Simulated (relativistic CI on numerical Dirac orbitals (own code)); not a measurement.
Md II: computed level list

Calculated at this level of theory: Dirac-Coulomb-Breit CI, separate exchange-only KLI orbitals for each configuration, model QED (radiative potential, 1s self-energy scaled to tabulated hydrogen-like ionisation energies), valence Slater integrals scaled by 0.85, P86 correlation energy added to each configuration (own radial code, finite nucleus).

Configuration list (outside the closed core [Rn]): 5f13 7s, 5f14, 5f13 7p, 5f13 6d, 5f12 7s2, 5f13 7d, 5f12 7s 6d, 5f12 6d2, 5f13 8s, 5f12 7s 7p, 5f13 8p, 5f13 9s, 5f13 6f, 5f13 8d, 5f13 9p, 5f13 5g, 5f13 7f, 5f13 10s, 5f12 7p2, 5f13 9d, 5f12 7s 8p, 5f12 6d 7d, 5f12 7s 8s, 5f12 6f 7p, 5f12 7s 9s, 5f12 8s2, 5f12 7s 8d, 5f11 7s 7p 8s, 5f12 7s 9p, 5f12 7s 5g, 5f12 7s 7d, 5f12 7s 10s, 5f12 7d 8s. Double excitations out of closed p, d and f shells are left out; levels of such configurations are missing from the list, as are those of other unlisted configurations, and high levels can miss mixing partners.

```tsv
No.	Configuration	Term	J	E (cm⁻¹)	%	Landé g	jj configuration (%)
1	5f13 7s	3F°	4	0.0	99	1.250	5f7/2^7 7s (99)
2	5f13 7s	1F°	3	529.4	54	1.037	5f7/2^7 7s (99)
3	5f12 7s2	3H	6	10374.8	92	1.161	5f7/2^6 (91)
4	5f14	1S	0	11547.8	91		closed (91)
5	5f12 7s2	3F	4	13970.1	57	1.142	5f7/2^6 (95)
6	5f13 7s	3F°	2	15978.1	99	0.665	5f5/2^5 5f7/2^8 7s (99)
7	5f13 7s	3F°	3	16355.0	54	1.045	5f5/2^5 5f7/2^8 7s (99)
8	5f13 6d	3P°	2	20861.3	90	1.465	5f7/2^7 6d3/2 (73)
9	5f12 7s 6d	5F	5	21257.7	81	1.370	5f7/2^6 7s 6d3/2 (84)
10	5f12 7s 6d	3F	4	23625.6	35	1.236	5f7/2^6 7s 6d3/2 (62)
11	5f12 7s2	1D	2	24153.5	44	0.959	5f7/2^6 (82)
12	5f13 6d	3H°	5	24298.4	52	1.019	5f7/2^7 6d3/2 (94)
13	5f13 7p	3D	3	24458.3	53	1.212	5f7/2^7 7p1/2 (86)
14	5f13 6d	3H°	6	24547.4	100	1.166	5f7/2^7 6d5/2 (100)
15	5f13 7p	3G	4	24627.5	32	1.079	5f7/2^7 7p1/2 (73)
16	5f12 7s 6d	5G	6	25030.2	80	1.305	5f7/2^6 7s 6d3/2 (69)
17	5f12 7s 6d	5K	8	25273.9	50	1.142	5f7/2^6 7s 6d3/2 (70)
18	5f12 7s 6d	3K	7	25463.5	46	1.021	5f7/2^6 7s 6d3/2 (91)
19	5f12 7s2	3H	5	25572.1	93	1.034	5f5/2^5 5f7/2^7 (93)
20	5f12 7s 6d	5K	9	25935.1	96	1.218	5f7/2^6 7s 6d5/2 (95)
21	5f13 6d	3D°	3	26057.9	77	1.273	5f7/2^7 6d3/2 (74)
22	5f13 6d	1D°	2	26346.0	54	1.014	5f7/2^7 6d5/2 (73)
23	5f13 6d	3F°	4	27184.4	80	1.207	5f7/2^7 6d3/2 (60)
24	5f12 7s 6d	3F	3	27197.0	39	1.144	5f7/2^6 7s 6d3/2 (62)
25	5f12 7s 6d	3G	5	27204.5	32	1.160	5f7/2^6 7s 6d3/2 (73)
26	5f12 7s 6d	5H	7	27814.1	62	1.233	5f7/2^6 7s 6d3/2 (60)
27	5f12 7s 6d	3F	4	27920.4	39	1.279	5f7/2^6 7s 6d3/2 (77)
28	5f13 6d	3P°	1	27922.4	68	1.259	5f7/2^7 6d5/2 (79)
29	5f13 6d	1G°	4	28221.3	53	1.020	5f7/2^7 6d5/2 (60)
30	5f13 6d	1F°	3	28552.6	50	1.036	5f7/2^7 6d5/2 (74)
31	5f13 6d	3G°	5	28601.3	89	1.180	5f7/2^7 6d5/2 (93)
32	5f12 7s 6d	3H	6	28617.5	29	1.131	5f7/2^6 7s 6d3/2 (63)
33	5f12 7s2	3H	4	29352.5	30	1.026	5f5/2^5 5f7/2^7 (83)
34	5f12 7s 6d	5I	8	29410.6	80	1.225	5f7/2^6 7s 6d5/2 (88)
35	5f12 7s 6d	3F	2	29414.6	41	0.987	5f7/2^6 7s 6d3/2 (76)
36	5f12 7s 6d	3D	3	29671.1	23	1.312	5f7/2^6 7s 6d3/2 (71)
37	5f12 7s 6d	1H	5	29698.7	24	1.047	5f7/2^6 7s 6d3/2 (49)
38	5f12 7s 6d	3I	6	29992.1	29	1.078	5f7/2^6 7s 6d3/2 (66)
39	5f12 7s 6d	5G	5	30039.7	27	1.218	5f7/2^6 7s 6d3/2 (79)
40	5f12 7s 6d	3G	4	30039.9	25	1.067	5f7/2^6 7s 6d3/2 (70)
41	5f12 7s 6d	3I	7	30198.7	43	1.170	5f7/2^6 7s 6d5/2 (81)
42	5f12 7s2	3F	3	30439.1	89	1.091	5f5/2^5 5f7/2^7 (89)
43	5f12 7s 6d	3F	3	31232.4	31	0.989	5f7/2^6 7s 6d3/2 (47)
44	5f12 7s 6d	5G	6	31360.1	46	1.226	5f7/2^6 7s 6d5/2 (75)
45	5f13 7p	3G	5	31806.4	43	1.180	5f7/2^7 7p3/2 (43)
```

Energies count from the lowest computed level; ° marks odd parity. Filled j subshells are mostly left out of the jj labels.

The mean weight of the leading LS term, summed over parents, in these 45 levels is 58 %, and that of the leading jj configuration (from the same eigenvectors) 78 %, so jj coupling describes them better and the LS labels are nominal.

Correlation outside the listed configurations is missing or only estimated: errors of thousands of cm⁻¹ between configurations and terms are usual at this charge. Rates and lifetimes follow the computed energies and can be off by large factors. The fine structure of a lone outer electron comes out too small, for d and f at times inverted, and misplaced configurations move strength between like terms.

LS names give the leading component of a level, which can be under half, so a name can repeat, a term be missing and a line seem to break the LS rules.

The run behind this needed 19 s (wall time) on one thread of Intel Xeon Platinum 8259CL (Skylake/Cascade Lake). The host was shared with other jobs.
